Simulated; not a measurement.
Isolated molecules relaxed with PBE0-D4/def2-TZVP; ΔE leaves out vibrations. CCSD(T)/CBS is the MP2 limit (def2-TZVPP, def2-QZVPP) plus CCSD(T) − MP2 in def2-TZVPP, frozen cores. DFT in def2-TZVPP. B3LYP here is the variant with VWN-RPA as its local correlation; programs differ in this. Each species was taken in one conformer, which may not be the lowest.

Reaction (ligand exchange at the Si–S bond): `C#C[SiH2]S[SiH3]` + `B[SiH2]N` → `B[SiH2]N[SiH3]` + `C#C[SiH2]S`

CCSD(T)/CBS gives +2.7 kcal/mol.

(1) Another level gave -0.6 kcal/mol. Which?
A. MP2/def2-TZVPP
B. PBE/def2-TZVPP
C. HF/def2-TZVPP
D. B3LYP/def2-TZVPP

Largest T1 diagnostic among the species: 0.012.

## Answers

(1) C. HF/def2-TZVPP -0.6, PBE 4.1, MP2/def2-TZVPP 2.9, B3LYP 1.3 kcal/mol.

The D4 term adds +1.1 kcal/mol with B3LYP and +0.6 kcal/mol with PBE0; it sums over pairs of atoms, weighted by their polarisabilities, and B3LYP, whose exchange is more repulsive, gets the larger term. In def2-TZVPP, CCSD(T) changes the Hartree–Fock value by +2.4 kcal/mol (the triples alone add +0.6 kcal/mol) and MP2 changes it by +3.5 kcal/mol.

CCSD(T)/CBS has its own doubt, a few kJ/mol and more with outer-core shells, so smaller differences from it don't rank the levels.

Wall-clock times of runs on species here (8 to 12 atoms): PBE0-D4/def2-TZVPP single point (4 runs), 2.5 to 3.3 s each; PBE0-D4/def2-TZVP vibrational analysis (3 runs), 73 s to 2.2 min each. They ran on 2 to 4 threads of Arm Neoverse V1 or Arm Neoverse V2 (where recorded). Some hosts were shared with other jobs. The program was a development build.
